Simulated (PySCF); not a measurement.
SMILES Cl[SiH2]c1ccc([Si](Cl)(Cl)Cl)cc1 (GFN2-xTB optimised geometry):

```
18

Si    -0.685     0.720     0.000
Cl     1.333     0.720     0.000
C     -1.282    -0.151     1.568
C     -1.500     0.556     2.748
C     -1.907    -0.082     3.903
C     -2.114    -1.461     3.925
C     -1.899    -2.171     2.744
C     -1.492    -1.527     1.592
Si    -2.700    -2.335     5.496
Cl    -2.007    -4.234     5.531
Cl    -4.726    -2.376     5.546
Cl    -2.027    -1.350     7.129
H     -1.150     2.105     0.000
H     -1.149    -0.011    -1.176
H     -1.346     1.626     2.761
H     -2.063     0.495     4.802
H     -2.050    -3.241     2.731
H     -1.333    -2.105     0.693
```

Level of theory: PySCF with CAM-B3LYP/def2-SVP.

Question: What are the frontier orbital energies and the dipole moment?

Answer: HOMO-2 -9.98 eV, HOMO-1 -9.05 eV, HOMO -9.04 eV, LUMO -0.37 eV, LUMO+1 0.56 eV; dipole moment 1.34 D.

On the same geometry PBE/def2-SVP (PySCF) gives HOMO-2 -7.29 eV, HOMO-1 -6.88 eV, HOMO -6.84 eV, LUMO -2.32 eV, LUMO+1 -1.55 eV; dipole moment 1.18 D.

Meta-Löwdin charges at CAM-B3LYP/def2-SVP: Si1 0.70, Cl2 -0.28, C3 -0.22, C4 -0.09, C5 -0.09, C6 -0.23, C7 -0.09, C8 -0.09, Si9 0.92, Cl10 -0.25, Cl11 -0.25, Cl12 -0.25, H13 -0.11, H14 -0.11, H15 0.10, H16 0.11, H17 0.11, H18 0.10.
